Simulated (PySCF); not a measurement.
C5H10O. Atoms are numbered in the order given.

```xyz
16

C      1.4547    -0.2563     0.9107
C      0.5924    -0.7054    -0.2588
O      1.2144    -0.4068    -1.4906
C     -0.8254    -0.1718    -0.2637
C     -1.5988     0.1730     0.9705
C     -1.1349     1.2666     0.0535
H      2.4655    -0.6697     0.7881
H      1.0574    -0.5998     1.8772
H      1.5479     0.8415     0.9472
H      0.5321    -1.8072    -0.2332
H      1.1287     0.5447    -1.6222
H     -1.4088    -0.5982    -1.0867
H     -2.6635    -0.0725     0.9944
H     -1.1003     0.0831     1.9391
H     -0.3273     1.9125     0.4111
H     -1.8750     1.7827    -0.5635
```

Coordinates come from a PBE0-D3(BJ)/def2-SVP optimisation. One conformer was computed; it need not be the lowest.

All values below come from M06-2X/def2-TZVP (PySCF).

ESP charges are fitted to the potential on shells at 1.4 to 2.0 van der Waals radii. Atomic charges (e):

| atom | meta-Löwdin | ESP fit | IAO | Mulliken |
|---|---|---|---|---|
| C1 | … | -0.65 | -0.43 | -0.46 |
| C2 | 0.15 | 0.47 | 0.12 | 0.06 |
| O3 | -0.55 | -0.68 | -0.57 | -0.45 |
| C4 | … | -0.36 | -0.15 | -0.17 |
| C5 | -0.24 | -0.32 | -0.29 | -0.26 |
| C6 | -0.25 | -0.30 | -0.30 | -0.29 |
| H7 | … | 0.17 | 0.15 | 0.16 |
| H8 | … | 0.17 | 0.14 | 0.14 |
| H9 | … | 0.18 | 0.13 | 0.13 |
| H10 | 0.11 | 0.07 | 0.14 | 0.12 |
| H11 | 0.33 | 0.42 | 0.35 | 0.31 |
| H12 | … | 0.19 | 0.15 | 0.14 |
| H13 | … | 0.17 | 0.15 | 0.14 |
| H14 | … | 0.15 | 0.14 | 0.14 |
| H15 | … | 0.14 | 0.14 | 0.14 |
| H16 | … | 0.16 | 0.15 | 0.14 |

Complete the blanks. (An estimate is asked for; the answer gives what the named calculation found.)


- C1, meta-Löwdin: -0.34
- C4, meta-Löwdin: -0.12
- H7, meta-Löwdin: 0.12
- H8, meta-Löwdin: 0.11
- H9, meta-Löwdin: 0.10
- H12, meta-Löwdin: 0.12
- H13, meta-Löwdin: 0.12
- H14, meta-Löwdin: 0.12
- H15, meta-Löwdin: 0.11
- H16, meta-Löwdin: 0.12

Computed Mayer and Wiberg (Löwdin basis) orders of the bonds:
```json
[
 {"bond": "C1–C2", "Mayer": "0.93", "Wiberg": "1.25"},
 {"bond": "C2–O3", "Mayer": "0.96", "Wiberg": "1.54"},
 {"bond": "C2–C4", "Mayer": "0.98", "Wiberg": "1.16"},
 {"bond": "C4–C5", "Mayer": "0.92", "Wiberg": "1.23"},
 {"bond": "C4–C6", "Mayer": "0.90", "Wiberg": "1.22"},
 {"bond": "C5–C6", "Mayer": "0.89", "Wiberg": "1.28"},
 {"bond": "C1–H7", "Mayer": "0.98", "Wiberg": "0.90"},
 {"bond": "C1–H8", "Mayer": "0.97", "Wiberg": "0.90"},
 {"bond": "C1–H9", "Mayer": "0.96", "Wiberg": "0.90"},
 {"bond": "C2–H10", "Mayer": "0.97", "Wiberg": "0.81"},
 {"bond": "O3–H11", "Mayer": "0.89", "Wiberg": "1.01"},
 {"bond": "C4–H12", "Mayer": "0.98", "Wiberg": "0.80"},
 {"bond": "C5–H13", "Mayer": "0.97", "Wiberg": "0.87"},
 {"bond": "C5–H14", "Mayer": "0.97", "Wiberg": "0.86"},
 {"bond": "C6–H15", "Mayer": "0.97", "Wiberg": "0.87"},
 {"bond": "C6–H16", "Mayer": "0.97", "Wiberg": "0.87"}
]
```
